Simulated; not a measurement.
`NB1N=C1O`, charge 0, multiplicity 1.

Q: Give a relaxed structure at PBE0-D4/def2-TZVP. (An estimate is asked.)

A: Computed: 
Cartesian coordinates in Å:
```
N -0.212 1.624 0.677
B -0.143 0.313 0.238
N -0.658 -1.026 0.405
C 0.248 -0.873 -0.504
O 0.817 -1.716 -1.338
H -0.835 1.913 1.411
H 0.350 2.360 0.291
H 0.433 -2.594 -1.180
```
Point group Cs.

Wall time of a run on this molecule: PBE0-D4/def2-TZVP vibrational analysis, 1.9 min. It ran on 2 threads of Arm Neoverse V1. Shared host; development build.
